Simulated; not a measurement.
Es63+, 36 electrons, occupied as [Kr] (the NIST ground configuration).

Method: Dirac Kohn-Sham, PBE, spin-unpolarised, spherical densities, point nucleus; computed with a radial shooting solver on a logarithmic mesh with Libxc functionals.

Energy parts (eV):
| part | energy |
|---|---|
| total | -834239.04 |
| kinetic | 1098600.31 |
| electron-nucleus | -2062110.02 |
| Hartree | 139976.08 |
| exchange-correlation | -10705.41 |

Orbitals (lengths in bohr, moments of r in powers of bohr):
orbital  occ.  eigenvalue (eV)  <1/r>  small-component weight
1s1/2       2        -142821.7  142.0                1.52e-01
2s1/2       2        -30535.63  36.52                3.65e-02
2p1/2       2        -29633.92  36.31                3.66e-02
2p3/2       4        -24065.56  24.85                2.99e-02
3s1/2       2        -10568.00  13.34                1.30e-02
3p1/2       2        -10175.51  13.20                1.29e-02
3p3/2       4        -8821.800  10.16                1.10e-02
3d3/2       4        -8248.899  10.03                1.09e-02
3d5/2       6        -7983.478  9.473                1.04e-02
4s1/2       2        -5061.346  6.328                5.87e-03
4p1/2       2        -4886.301  6.232                5.78e-03
4p3/2       4        -4423.067  5.168                5.16e-03

The highest occupied level is 4p3/2 at -4423.1 eV. The density falls to 0.001 e/bohr^3 at r = 0.73 bohr. For comparison, the ionisation energy in NIST's Atomic Spectra Database is 4456 eV (theoretical). In exact Kohn-Sham theory the highest level is minus the ionisation energy, but local and semilocal functionals leave it too shallow, through self-interaction and a potential that decays too fast; potentials with the right tail come closer.

Run time: the run behind this needed 0.1 s on one thread (processor not recorded).
